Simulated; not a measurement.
Results of a calculation; reference values are marked as such.
The aluminium ion Al11+, configuration [He] (the NIST ground configuration).

Level of theory: non-relativistic Kohn-Sham, PBE, spin-polarised, spherical densities, point nucleus (a radial shooting solver on a logarithmic mesh with Libxc functionals).

Energy parts (eV):
| part | energy |
|---|---|
| total | -4377.714 |
| kinetic | 4376.410 |
| electron-nucleus | -8971.725 |
| Hartree | 429.403 |
| exchange-correlation | -211.802 |

Orbitals (lengths in bohr, moments of r in powers of bohr):
orbital  occ.  eigenvalue (eV)  <1/r>     <r>
1s          2        -2003.321  12.68  0.1191

The highest occupied level is 1s at -2003.3 eV. For comparison, the ionisation energy in NIST's Atomic Spectra Database is 2086.0 eV (theoretical). In exact Kohn-Sham theory the highest level is minus the ionisation energy, but local and semilocal functionals leave it too shallow, through self-interaction and a potential that decays too fast; potentials with the right tail come closer. Virial ratio -V/T = 2.00030. The density falls to 0.001 e/bohr^3 at r = 0.56 bohr. The electron density at the nucleus is 1332 e/bohr^3.

The calculation behind this took 0.08 s on one thread (processor not recorded).
